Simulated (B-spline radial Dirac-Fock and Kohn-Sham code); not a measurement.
X-ray form factors of nobelium in several charge states

These are calculated numbers from a radial finite-basis atomic code; the model is Dirac-Fock densities.

Configurations: No⁶⁸⁺ [Ar] 3d10 4s2 4p4; No⁶⁹⁺ [Ar] 3d10 4s2 4p3; No⁷¹⁺ [Ar] 3d10 4s2 4p1; No⁷²⁺ [Ar] 3d10 4s2; No⁷³⁺ [Ar] 3d10 4s1. The first column is f₀ of No⁶⁸⁺, the others are differences from it.

```csv
s (Å⁻¹),No⁶⁸⁺,Δ No⁶⁹⁺,Δ No⁷¹⁺,Δ No⁷²⁺,Δ No⁷³⁺
0,34.000,-1.000,-3.000,-4.000,-5.000
0.1,33.943,-0.994,-2.983,-3.977,-4.972
0.2,33.772,-0.977,-2.931,-3.909,-4.889
0.3,33.491,-0.948,-2.847,-3.797,-4.753
0.4,33.105,-0.909,-2.732,-3.645,-4.567
0.5,32.621,-0.862,-2.590,-3.457,-4.338
0.7,31.393,-0.744,-2.242,-2.995,-3.772
0.9,29.891,-0.608,-1.837,-2.459,-3.112
1.1,28.204,-0.467,-1.416,-1.899,-2.421
1.4,25.523,-0.271,-0.829,-1.117,-1.448
```
